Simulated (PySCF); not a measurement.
Isomers of C6H10O3.

All values: PBE0/pcSseg-1 (PySCF) at GFN2-xTB geometries, gas phase, one conformer each.

(1) Rank by LUMO energy, lowest first.
A. `[CH2:1]=[CH:2][O:3][C:4](=[O:5])[CH2:6][CH2:7][O:8][CH3:9]` with C1–C2–O3–C4 180°, C2–O3–C4–O5 0°, O3–C4–C6–C7 178°, C4–C6–C7–O8 179°, C6–C7–O8–C9 -179°
B. `[CH2:1]=[C:2]([CH3:3])[CH2:4][O:5][C:6](=[O:7])[O:8][CH3:9]` with C1–C2–C4–O5 121°, C2–C4–O5–C6 -179°, C4–O5–C6–O7 -1°, O5–C6–O8–C9 -179°
C. `[CH2:1]=[C:2]([CH2:3][O:4][CH3:5])[O:6][C:7]([CH3:8])=[O:9]` with C1–C2–C3–O4 -138°, C2–C3–O4–C5 -166°, C1–C2–O6–C7 -143°, C2–O6–C7–C8 -168°
D. `[CH3:1][CH2:2][C@@H:3]1[O:4][C@@H:5]([O:6][CH3:7])[C:8]1=[O:9]` with C1–C2–C3–O4 178°, O4–C5–O6–C7 -72°
E. `[CH3:1][O:2][C:3](=[O:4])[O:5][CH:6]1[CH2:7][CH2:8][CH2:9]1` with C1–O2–C3–O4 1°, O2–C3–O5–C6 -179°, C3–O5–C6–C7 -125°, O5–C6–C7–C8 -129°, C6–C7–C8–C9 13°, C7–C8–C9–C6 -13°, O5–C6–C9–C8 130°
F. `[CH3:1][C:2](=[O:3])[C:4]([CH3:5])([CH3:6])[O:7][CH:8]=[O:9]` with C1–C2–C4–C5 105°, C2–C4–O7–C8 51°, C4–O7–C8–O9 2°

(2) Rank by the highest IAO charge on any atom, lowest value first.
A. `[CH3:1][C@H:2]([OH:3])[C:4](=[O:5])[O:6][CH:7]1[CH2:8][CH2:9]1` with C1–C2–O3–H -94°, C1–C2–C4–O5 103°, C2–C4–O6–C7 177°, C4–O6–C7–C8 130°
B. `[CH3:1][C:2](=[O:3])[C:4]([CH3:5])([CH3:6])[O:7][CH:8]=[O:9]` with C1–C2–C4–C5 105°, C2–C4–O7–C8 51°, C4–O7–C8–O9 2°
C. `[CH3:1][O:2][C:3](=[O:4])[O:5][CH:6]1[CH2:7][CH2:8][CH2:9]1` with C1–O2–C3–O4 1°, O2–C3–O5–C6 -179°, C3–O5–C6–C7 -125°, O5–C6–C7–C8 -129°, C6–C7–C8–C9 13°, C7–C8–C9–C6 -13°, O5–C6–C9–C8 130°
D. `[CH2:1]=[C:2]([O:3][CH2:4][CH3:5])[O:6][C:7]([CH3:8])=[O:9]` with C1–C2–O3–C4 -9°, C2–O3–C4–C5 -172°, C1–C2–O6–C7 124°, C2–O6–C7–C8 176°
E. `[OH:1][CH2:2][C@@H:3]1[O:4][CH2:5][C:6]12[CH2:7][O:8][CH2:9]2` with H–O1–C2–C3 50°, O1–C2–C3–O4 -64°
F. `[CH3:1][CH2:2][C@@H:3]1[O:4][C@@H:5]([O:6][CH3:7])[C:8]1=[O:9]` with C1–C2–C3–O4 178°, O4–C5–O6–C7 -72°

(3) Rank by the lowest IAO charge on any atom, highest value first.
A. `[CH2:1]=[C:2]([CH3:3])[CH2:4][O:5][C:6](=[O:7])[O:8][CH3:9]` with C1–C2–C4–O5 121°, C2–C4–O5–C6 -179°, C4–O5–C6–O7 -1°, O5–C6–O8–C9 -179°
B. `[CH3:1][C:2](=[O:3])[C:4]([CH3:5])([CH3:6])[O:7][CH:8]=[O:9]` with C1–C2–C4–C5 105°, C2–C4–O7–C8 51°, C4–O7–C8–O9 2°
C. `[CH3:1][CH2:2][C@@H:3]1[O:4][C@@H:5]([O:6][CH3:7])[C:8]1=[O:9]` with C1–C2–C3–O4 178°, O4–C5–O6–C7 -72°
D. `[CH3:1][C@H:2]([OH:3])[C:4](=[O:5])[O:6][CH:7]1[CH2:8][CH2:9]1` with C1–C2–O3–H -94°, C1–C2–C4–O5 103°, C2–C4–O6–C7 177°, C4–O6–C7–C8 130°

## Answers

(1) D (-1.19 eV), F (-0.60 eV), A (-0.42 eV), C (-0.27 eV), B (0.13 eV), E (1.32 eV).

(2) E (+0.354 e), F (+0.379 e), B (+0.408 e), A (+0.508 e), D (+0.537 e), C (+0.664 e).

(3) C (-0.440 e), B (-0.477 e), A (-0.513 e), D (-0.550 e).

All values together:

```csv
SMILES,μ (D),HOMO (eV),LUMO (eV),lowest IAO charge (e),highest IAO charge (e),lowest Hirshfeld charge (e),highest Hirshfeld charge (e)
C=CCOC(=O)[C@H](C)O,2.89,-7.86,-0.23,-0.550 (O),+0.505 (C),-0.245 (O),+0.215 (C)
C=C(OC)OC(=O)CC,3.32,-6.41,-0.18,-0.429 (O),+0.526 (C),-0.226 (O),+0.229 (C)
CC[C@@H]1O[C@@H](OC)C1=O,2.05,-7.49,-1.19,-0.440 (O),+0.379 (C),-0.203 (O),+0.165 (C)
C=C(C)COC(=O)OC,0.63,-7.61,0.13,-0.513 (O),+0.664 (C),-0.279 (O),+0.262 (C)
C[C@H](O)C(=O)OC1CC1,3.09,-7.82,0.09,-0.550 (O),+0.508 (C),-0.248 (O),+0.214 (C)
CC(=O)C(C)(C)OC=O,3.52,-7.33,-0.60,-0.477 (C),+0.408 (C),-0.239 (O),+0.179 (C)
CC(=O)O[C@@H]1CC[C@H]1O,2.92,-7.37,0.06,-0.550 (O),+0.533 (C),-0.245 (O),+0.223 (C)
COC(=O)OC1CCC1,0.52,-8.30,1.32,-0.513 (O),+0.664 (C),-0.278 (O),+0.262 (C)
OC[C@@H]1OCC12COC2,1.58,-7.38,0.98,-0.545 (O),+0.354 (H),-0.230 (O),+0.159 (H)
C=C(OCC)OC(C)=O,1.31,-6.79,0.11,-0.477 (C),+0.537 (C),-0.259 (O),+0.220 (C)
C=COC(=O)CCOC,0.45,-7.46,-0.42,-0.454 (O),+0.527 (C),-0.241 (O),+0.226 (C)
C=C(COC)OC(C)=O,0.89,-7.20,-0.27,-0.475 (C),+0.540 (C),-0.247 (O),+0.223 (C)
```

Conformers: `[CH2:1]=[CH:2][CH2:3][O:4][C:5](=[O:6])[C@H:7]([CH3:8])[OH:9]` with C1–C2–C3–O4 122°, C2–C3–O4–C5 85°, C3–O4–C5–O6 1°, O4–C5–C7–C8 -74°, C5–C7–O9–H 24°; `[CH2:1]=[C:2]([O:3][CH3:4])[O:5][C:6](=[O:7])[CH2:8][CH3:9]` with C1–C2–O3–C4 -178°, C1–C2–O5–C6 40°, C2–O5–C6–O7 2°, O5–C6–C8–C9 -172°; `[CH3:1][CH2:2][C@@H:3]1[O:4][C@@H:5]([O:6][CH3:7])[C:8]1=[O:9]` with C1–C2–C3–O4 178°, O4–C5–O6–C7 -72°; `[CH2:1]=[C:2]([CH3:3])[CH2:4][O:5][C:6](=[O:7])[O:8][CH3:9]` with C1–C2–C4–O5 121°, C2–C4–O5–C6 -179°, C4–O5–C6–O7 -1°, O5–C6–O8–C9 -179°; `[CH3:1][C@H:2]([OH:3])[C:4](=[O:5])[O:6][CH:7]1[CH2:8][CH2:9]1` with C1–C2–O3–H -94°, C1–C2–C4–O5 103°, C2–C4–O6–C7 177°, C4–O6–C7–C8 130°; `[CH3:1][C:2](=[O:3])[C:4]([CH3:5])([CH3:6])[O:7][CH:8]=[O:9]` with C1–C2–C4–C5 105°, C2–C4–O7–C8 51°, C4–O7–C8–O9 2°; `[CH3:1][C:2](=[O:3])[O:4][C@@H:5]1[CH2:6][CH2:7][C@H:8]1[OH:9]` with C1–C2–O4–C5 180°, C2–O4–C5–C6 163°, C7–C8–O9–H 163°, O4–C5–C6–C7 -135°, C5–C6–C7–C8 15°, C6–C7–C8–O9 -134°, O4–C5–C8–C7 134°; `[CH3:1][O:2][C:3](=[O:4])[O:5][CH:6]1[CH2:7][CH2:8][CH2:9]1` with C1–O2–C3–O4 1°, O2–C3–O5–C6 -179°, C3–O5–C6–C7 -125°, O5–C6–C7–C8 -129°, C6–C7–C8–C9 13°, C7–C8–C9–C6 -13°, O5–C6–C9–C8 130°; `[OH:1][CH2:2][C@@H:3]1[O:4][CH2:5][C:6]12[CH2:7][O:8][CH2:9]2` with H–O1–C2–C3 50°, O1–C2–C3–O4 -64°; `[CH2:1]=[C:2]([O:3][CH2:4][CH3:5])[O:6][C:7]([CH3:8])=[O:9]` with C1–C2–O3–C4 -9°, C2–O3–C4–C5 -172°, C1–C2–O6–C7 124°, C2–O6–C7–C8 176°; `[CH2:1]=[CH:2][O:3][C:4](=[O:5])[CH2:6][CH2:7][O:8][CH3:9]` with C1–C2–O3–C4 180°, C2–O3–C4–O5 0°, O3–C4–C6–C7 178°, C4–C6–C7–O8 179°, C6–C7–O8–C9 -179°; `[CH2:1]=[C:2]([CH2:3][O:4][CH3:5])[O:6][C:7]([CH3:8])=[O:9]` with C1–C2–C3–O4 -138°, C2–C3–O4–C5 -166°, C1–C2–O6–C7 -143°, C2–O6–C7–C8 -168°.

Cost: 12 timed runs behind this (PBE0/pcSseg-1 NMR shielding; inputs of 19 atoms) took 30 s to 1.9 min of wall time each (median 40 s), on one thread of various AMD EPYC, Arm Neoverse and Intel Xeon processors (where recorded). Some hosts were shared with other jobs.
